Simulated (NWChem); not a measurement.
Molecule: AlH$_{3}$SCl$_{2}$; SMILES of its parts S.[Cl][AlH][Cl]

```xyz
7

Al     0.2988     0.2299     0.6849
H      0.1139     0.1322     2.2436
Cl    -0.2910     2.0075    -0.3379
Cl     1.9058    -0.8610    -0.2085
S     -1.6868    -1.2144    -0.0647
H     -1.4380    -1.1884    -1.3912
H     -1.1460    -2.4404     0.1028
```
Atoms are numbered in this order, from 1.

Program: NWChem. Pople sets run with spherical d functions. Coordinates come from a B3LYP/6-31G* (spherical d) optimisation. B3LYP is NWChem's, with the RPA form of VWN correlation. Atomic charges in e: unrestrained fits to the electrostatic potential beside Mulliken populations; buried atoms are poorly determined by the fit.

For level B3LYP/def2-SVP:

- ESP Al1 = 0.62
- Mulliken Al1 = 0.59
- Mulliken S5 = -0.01

Task: How do the values read with level Hartree-Fock/6-31G* instead?

Result: 
| Quantity | Value |
|---|---|
| ESP Al1 | 0.88 |
| Mulliken Al1 | 0.78 |
| Mulliken S5 | -0.19 |
